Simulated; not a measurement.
Reactions of `CCCC(C)C(C)C`.

Gas-phase electronic energies from the program, PBE0-D4/def2-TZVP geometries. CBS: MP2 limit from def2 TZ/QZ plus the TZ coupled-cluster correction, frozen cores. This one scheme is used for every species. One conformer a species, not always the lowest.

(1) Order these by ΔE at CCSD(T)/CBS, lowest first. (Best estimate.)
A. `CCCC(C)C(C)C` + `CCCCS` → `CCCCCCCS` + `CCC(C)C`
B. `CCCC(C)C(C)C` + `CCSS` → `CCSSCC` + `CC(C)C(C)C`
C. `CCCC(C)C(C)C` + H₂ → `CCCCC(C)C` + CH₄
D. `CCCC(C)C(C)C` + `CCO` → `CCCOCC` + `CCC(C)C`

Largest T1 diagnostic: 0.011, for `CCSSCC`.

Answers

(1) C (-68.8 kJ/mol), B (-10.1 kJ/mol), A (+3.6 kJ/mol), D (+31.3 kJ/mol).

Wall times of runs on species here: PBE0-D4/def2-TZVP vibrational analysis (6 runs), 0.15 s to 4.7 min each. They ran on 2 to 4 threads of AMD EPYC 7R13 or Arm Neoverse V1 (where recorded), plus one NVIDIA H100 GPU for one of the runs. Some shared hosts and GPUs; development build.
